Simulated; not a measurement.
Bk3+, 94 electrons, occupied as [Xe] 4f14 5d10 5f8 6s1 6p6 6d1 (not the ground configuration). All-electron calculation, Dirac Kohn-Sham, SOGGA, spin-unpolarised, spherical densities, point nucleus; open shells fill j = l - 1/2 first. Program: a radial shooting solver on a logarithmic mesh with Libxc functionals.

Spin-orbit splittings of the eigenvalues, e(l+1/2) - e(l-1/2), with zeta = 2 splitting/(2l+1) and mean radii in bohr:

| shell | occ. | splitting (eV) | zeta (eV) | <r> j=l-1/2 | <r> j=l+1/2 |
|---|---|---|---|---|---|
| 2p | 6 | 5000 | 3333 | 0.04176 | 0.05271 |
| 3p | 6 | 1168 | 778.8 | 0.1271 | 0.1467 |
| 3d | 10 | 229.3 | 91.70 | 0.1261 | 0.1318 |
| 4p | 6 | 312.8 | 208.5 | 0.2909 | 0.3289 |
| 4d | 10 | 56.33 | 22.53 | 0.3235 | 0.3345 |
| 4f | 14 | 15.32 | 4.379 | 0.3190 | 0.3243 |
| 5p | 6 | 78.85 | 52.57 | 0.6216 | 0.7018 |
| 5d | 10 | 11.76 | 4.703 | 0.7724 | 0.7999 |
| 5f | 8 | 1.621 | 0.4630 | 1.128 | 1.157 |
| 6p | 6 | 13.48 | 8.983 | 1.443 | 1.667 |
| 6d | 1 | 1.139 | 0.4554 | 2.256 | 2.347 |

Cost: the run behind this needed 0.26 s of wall time on one thread (processor not recorded).
